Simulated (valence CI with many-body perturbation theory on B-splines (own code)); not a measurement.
Rn⁸¹⁺: electric-dipole lines

Method: valence CI with perturbative core correlation (CI+MBPT): three valence electrons over a frozen Dirac-Fock core [He], radial functions for each j: 11 s, 11 p, 10 d, 8 f, 5 g, 2 h, with the one-electron correlation potential Σ1 (screened to all orders), the two-electron term Σ2, the three-electron term Σ3, Breit, model QED; selected single and double excitations, second order for the rest, scaled by the run's own slope (own B-spline code, finite nucleus).

The last digits are not significant, and no measured levels were compared; by estimate large intervals hold to a few tenths of a per cent, small ones and those within an open d or f shell to about a per cent.

Lines 201 to 250 of 567 in falling wavelength, among levels below 23665 eV, chosen from the strongest by gf and those to the six lowest levels. Wavelengths and rates use the calculated energies. Electric multipoles are in the length gauge, E1 and E2 with the static RPA response of the core. Weak lines are less certain than strong ones. Lines between different terms over intervals too small for the method are left out, as are lines whose strength nearly cancels. The highest levels of a list are the least certain.

Levels are named by their leading jj configuration (3d3/2^4 stands for four electrons in 3d with j = 3/2), which in mixed levels can hold well under half, so a name can repeat and another be missing. Letters in brackets count levels of one name in rising energy.

```csv
λ vac (nm),Upper,Lower,A (s⁻¹),S (a.u.)
0.4900,(2s 2p1/2 5d3/2) J=5/2,(2s 2p1/2 4p1/2) J=3/2,4.22e+13,1.47e-02
0.4895,(2s 2p1/2 5d3/2) J=3/2 [b],(2s 2p1/2 4p1/2) J=3/2,1.86e+13,4.32e-03
0.4848,(2s 2p1/2 5p3/2) J=3/2 [a],(2s 2p1/2 4s) J=1/2 [a],1.83e+13,4.12e-03
0.4844,(2s^2 5p3/2) J=3/2,(2s^2 4s) J=1/2,1.88e+13,4.22e-03
0.4843,(2s 2p1/2 5p3/2) J=5/2,(2s 2p1/2 4s) J=3/2,1.86e+13,6.25e-03
0.3878,(2p3/2^2 3d5/2) J=7/2,(2s 2p3/2 3d5/2) J=5/2 [b],1.31e+13,3.01e-03
0.3873,(2p3/2^2 3p3/2) J=5/2,(2s 2p3/2 3p3/2) J=3/2 [b],2.24e+13,3.86e-03
0.3853,(2p3/2^2 3d5/2) J=9/2,(2s 2p3/2 3d5/2) J=7/2 [b],3.11e+13,8.79e-03
0.3853,(2p3/2^2 3d5/2) J=7/2,(2s 2p3/2 3d5/2) J=7/2 [b],1.27e+13,2.87e-03
0.3851,(2s 2p3/2^2) J=5/2,(2s^2 2p3/2) J=3/2,1.29e+13,2.19e-03
0.3846,(2p3/2^2 3p3/2) J=7/2,(2s 2p3/2 3p3/2) J=5/2 [b],4.04e+13,9.06e-03
0.3840,(2p3/2^2 3s) J=5/2,(2s 2p3/2 3s) J=3/2 [b],3.41e+13,5.71e-03
0.3834,(2p3/2^2 3d3/2) J=7/2,(2s 2p3/2 3d3/2) J=5/2 [b],3.46e+13,7.69e-03
0.3833,(2p3/2^2 3p1/2) J=5/2,(2s 2p3/2 3p1/2) J=3/2 [b],3.85e+13,6.43e-03
0.3832,(2p3/2^2 3p1/2) J=3/2,(2s 2p3/2 3p1/2) J=1/2,3.26e+13,3.63e-03
0.3828,(2p3/2^2 3d3/2) J=3/2 [a],(2s 2p3/2 3d3/2) J=3/2 [b],2.50e+13,2.77e-03
0.3827,(2p3/2^2 3d3/2) J=5/2,(2s 2p3/2 3d3/2) J=3/2 [b],2.76e+13,4.58e-03
0.3818,(2p3/2^2 3d5/2) J=5/2 [a],(2s 2p3/2 3d5/2) J=5/2 [b],1.80e+13,2.97e-03
0.3817,(2p3/2^2 3d5/2) J=5/2 [a],(2s 2p3/2 3d5/2) J=3/2 [b],1.78e+13,2.93e-03
0.3815,(2p3/2^2 3d5/2) J=3/2,(2s 2p3/2 3d5/2) J=3/2 [b],2.67e+13,2.92e-03
0.3812,(2p1/2 2p3/2^2) J=3/2,(2s 2p1/2 2p3/2) J=1/2,3.32e+13,3.63e-03
0.3811,(2p3/2^2 3s) J=3/2,(2s 2p3/2 3s) J=1/2,3.21e+13,3.50e-03
0.3803,(2p3/2^2 3p3/2) J=3/2 [a],(2s 2p3/2 3p3/2) J=1/2 [b],3.35e+13,3.64e-03
0.3788,(2p1/2 2p3/2^2) J=5/2,(2s 2p1/2 2p3/2) J=3/2 [b],4.09e+13,6.58e-03
0.3779,(2p1/2 2p3/2 3d5/2) J=3/2 [a],(2s 2p1/2 3d5/2) J=3/2,2.13e+13,2.27e-03
0.3777,(2p1/2 2p3/2 3d5/2) J=5/2 [a],(2s 2p1/2 3d5/2) J=5/2 [b],1.67e+13,2.66e-03
0.3771,(2p3/2^3) J=3/2,(2s 2p3/2^2) J=3/2,8.35e+13,8.84e-03
0.3771,(2p1/2 2p3/2 3s) J=3/2 [b],(2s 2p1/2 3s) J=1/2 [b],3.13e+13,3.32e-03
0.3771,(2p1/2 2p3/2 3d3/2) J=5/2 [a],(2s 2p1/2 3d3/2) J=5/2,2.15e+13,3.41e-03
0.3769,(2p1/2 2p3/2 3d5/2) J=9/2,(2s 2p1/2 3d5/2) J=7/2,3.55e+13,9.37e-03
0.3768,(2p1/2 2p3/2 3p3/2) J=7/2,(2s 2p1/2 3p3/2) J=5/2,3.89e+13,8.22e-03
0.3758,(2p3/2^2 3d5/2) J=5/2 [b],(2s 2p3/2 3d5/2) J=5/2 [b],2.68e+13,4.22e-03
0.3756,(2s 2p3/2 3d5/2) J=7/2 [b],(2s^2 3d5/2) J=5/2,4.67e+13,9.78e-03
0.3756,(2p1/2 2p3/2 3d5/2) J=5/2 [b],(2s 2p1/2 3d5/2) J=3/2,1.63e+13,2.56e-03
0.3754,(2p3/2^2 3p3/2) J=3/2 [b],(2s 2p3/2 3p3/2) J=3/2 [b],4.48e+13,4.68e-03
0.3753,(2s 2p3/2 3p3/2) J=5/2 [b],(2s^2 3p3/2) J=3/2,5.34e+13,8.37e-03
0.3753,(2p1/2 2p3/2 3d3/2) J=5/2 [b],(2s 2p1/2 3d3/2) J=3/2 [b],3.48e+13,5.45e-03
0.3752,(2p1/2 2p3/2 3d3/2) J=7/2,(2s 2p1/2 3d3/2) J=5/2,3.57e+13,7.44e-03
0.3751,(2p1/2 2p3/2 3p1/2) J=5/2,(2s 2p1/2 3p1/2) J=3/2,4.03e+13,6.29e-03
0.3750,(2p1/2 2p3/2 3d5/2) J=7/2 [a],(2s 2p1/2 3d5/2) J=5/2 [a],2.98e+13,6.20e-03
0.3749,(2p1/2 2p3/2 3p1/2) J=3/2 [b],(2s 2p1/2 3p1/2) J=1/2 [b],4.03e+13,4.19e-03
0.3748,(2p1/2 2p3/2 3p3/2) J=5/2 [a],(2s 2p1/2 3p3/2) J=3/2 [a],2.86e+13,4.46e-03
0.3748,(2p3/2^2 3p3/2) J=5/2,(2s 2p3/2 3p3/2) J=5/2 [a],2.81e+13,4.38e-03
0.3748,(2p1/2 2p3/2 3d5/2) J=7/2 [b],(2s 2p1/2 3d5/2) J=5/2 [b],1.84e+13,3.82e-03
0.3744,(2s 2p3/2 3d3/2) J=3/2 [b],(2s^2 3d3/2) J=3/2,5.46e+13,5.65e-03
0.3743,(2p3/2^2 3d5/2) J=7/2,(2s 2p3/2 3d5/2) J=7/2 [a],1.85e+13,3.82e-03
0.3740,(2p1/2 2p3/2 3p3/2) J=5/2 [b],(2s 2p1/2 3p3/2) J=3/2 [b],1.80e+13,2.79e-03
0.3739,(2s 2p3/2 3d3/2) J=5/2 [b],(2s^2 3d3/2) J=3/2,4.91e+13,7.60e-03
0.3737,(2p3/2^2 3p1/2) J=1/2,(2s 2p3/2 3p1/2) J=3/2 [b],5.89e+13,3.03e-03
0.3737,(2p3/2^2 3s) J=1/2,(2s 2p3/2 3s) J=3/2 [b],5.71e+13,2.94e-03
```

Time and hardware: the run behind this needed 95 s of wall time on one thread of Arm Neoverse V1. The host was shared with other jobs, which can slow a run.
